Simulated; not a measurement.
The gradient vanishes at this geometry of BaH2 (point group C2v).

```xyz
3

Ba     0.0000     0.0000    -0.8678
H      1.8496     0.0000     0.4339
H     -1.8496     0.0000     0.4339
```
Charge 0, spin multiplicity 1.

### Question
Is this stationary point a minimum or a saddle point for PBE/def2-TZVP with def2 ECPs, restricted? Give the evidence from the Hessian.

### Answer
Minimum. Modes (cm⁻¹): 389, 1086, 1146.
